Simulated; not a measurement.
The numbers below are computed, except where a source is named.
The mean radii <r> (bohr) of the occupied orbitals of an atom or ion are listed with their occupations. Code: a radial shooting solver on a logarithmic mesh with Libxc functionals. Model: scalar-relativistic Kohn-Sham, PBE, spin-unpolarised, spherical densities, finite nucleus; Fermi nuclear charge, rms radius of each element as measured or else 0.836 A^(1/3) + 0.57 fm.

| orbital | occ. | <r> |
|---|---|---|
| 1s | 2 | 0.01240 |
| 2s | 2 | 0.05199 |
| 2p | 6 | 0.04936 |
| 3s | 2 | 0.1343 |
| 3p | 6 | 0.1400 |
| 3d | 10 | 0.1278 |
| 4s | 2 | 0.2889 |
| 4p | 6 | 0.3139 |
| 4d | 10 | 0.3246 |
| 4f | 14 | 0.3154 |
| 5s | 2 | 0.5882 |
| 5p | 6 | 0.6639 |
| 5d | 10 | 0.7629 |
| 6s | 2 | 1.234 |
| 6p | 6 | 1.469 |
| 5f | 6 | 1.012 |

Name the element and its charge.

Answer. Z = 98, californium, charge +6: Cf6+ in [Rn] 5f6. The 1s radius gives Z: for a bare nucleus <r> = (2 gamma + 1)/(2Z) with gamma = sqrt(1 - (Z/c)^2), 0.01223 bohr for Z = 98, and screening makes it slightly larger (0.01240 here). The occupations add up to 92, and the charge is Z minus that.

Cost: the calculation behind this took 0.18 s of wall time on one thread (processor not recorded).
